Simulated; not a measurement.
Results of a calculation; reference values are marked as such.
Task: These are the eigenvalues of the occupied orbitals of an atom or ion with whole-number occupations (hartree). Level of theory: scalar-relativistic Kohn-Sham, SCAN, spin-polarised, spherical densities, finite nucleus; meta-GGA in the generalised Kohn-Sham scheme; Fermi nuclear charge, rms radius of each element as measured or else 0.836 A^(1/3) + 0.57 fm (a radial shooting solver on a logarithmic mesh with Libxc functionals).

| orbital | eigenvalue |
|---|---|
| 1s up | -3727.649 |
| 1s down | -3727.648 |
| 2s up | -683.4996 |
| 2s down | -683.4990 |
| 2p up | -577.8897 |
| 2p down | -577.8888 |
| 3s up | -169.4395 |
| 3s down | -169.4385 |
| 3p up | -139.5305 |
| 3p down | -139.5294 |
| 3d up | -111.2143 |
| 3d down | -111.2132 |
| 4s up | -41.56703 |
| 4s down | -41.56586 |
| 4p up | -31.73619 |
| 4p down | -31.73515 |
| 4d up | -21.02629 |
| 4d down | -21.02483 |
| 4f up | -9.44586 |
| 4f down | -9.44375 |
| 5s up | -8.65714 |
| 5s down | -8.65623 |
| 5p up | -5.76072 |
| 5p down | -5.76043 |
| 5d up | -2.53760 |
| 5d down | -2.53195 |
| 6s up | -1.44993 |
| 6s down | -1.40851 |
| 6p up | -0.82181 |
| 6p down | -0.78015 |
| 5f up | -0.08883 |

Which element is it, and in what charge state? The configuration may be excited. Open shells, if any, are filled with parallel spins first.

Result: Z = 87, francium, charge +1: Fr+ in [Hg] 6p5 5f1. The list shows which subshells hold electrons but not how many an open one holds; the 1s level, -3727.6 hartree, gives Z - s = 86.3 by -(Z - s)^2/2, which with screening and relativity narrows Z to a few neighbours, and the depths of the outer levels then fix element, charge and occupations together.

Timing: the run behind this took 0.54 s of wall time on one thread of Arm Neoverse N1. The host was shared with other jobs, which can slow a run.
